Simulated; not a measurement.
`[OH][Al]([OH])[F]` + `C[NH][Ga]([F])[F]` → `C[NH][Al]([OH])[OH]` + `[F][Ga]([F])[F]`  (redistribution)

Computed with an electronic-structure code on PBE0-D4/def2-TZVP structures; ΔE is electronic, products minus reactants. CCSD(T)/CBS is the MP2 limit (def2-TZVPP, def2-QZVPP) plus CCSD(T) − MP2 in def2-TZVPP, frozen cores. Functionals use def2-TZVPP. B3LYP here is the variant with VWN-RPA as its local correlation; programs differ in this. For Ga outer-core shells are correlated without core-valence functions, which leaves a few kJ/mol of doubt a bond. Scalar relativity is left out up to krypton. Each species was taken in one conformer, which may not be the lowest.

| level | ΔE (eV) |
| --- | --- |
| PBE0-D4 | 0.76 |
| ωB97X-V | 0.74 |
| ωB97M-V | 0.75 |
| PBE | 0.74 |
| PBE0 | 0.76 |
| B3LYP | 0.77 |
| HF/def2-TZVPP | 0.73 |
| CCSD/CBS(def2) | 0.85 |

Problem. What does CCSD(T)/CBS give? (Estimate.)

Solution. Computed: +0.85 eV. The listed levels differ from it by -0.09, -0.11, -0.10, -0.11, -0.09, -0.08, -0.12, 0.00 eV.

Largest T1 diagnostic among the species: 0.015.

In def2-TZVPP, CCSD(T) changes the Hartree–Fock value by +0.04 eV (the triples alone add −0.01 eV) and MP2 changes it by +0.06 eV.

CCSD(T)/CBS has its own doubt, a few kJ/mol and more with outer-core shells, so smaller differences from it don't rank the levels.

Wall-clock times of runs on species here (4 to 11 atoms): PBE0-D4/def2-TZVPP single point (4 runs), 0.7 to 4 s each; CCSD(T)/def2-TZVPP single point (4 runs), 13 s to 3.1 min each. They ran on 2 to 4 threads of Arm Neoverse V1 or Arm Neoverse V2 (where recorded). Some hosts were shared with other jobs. The program was a development build.
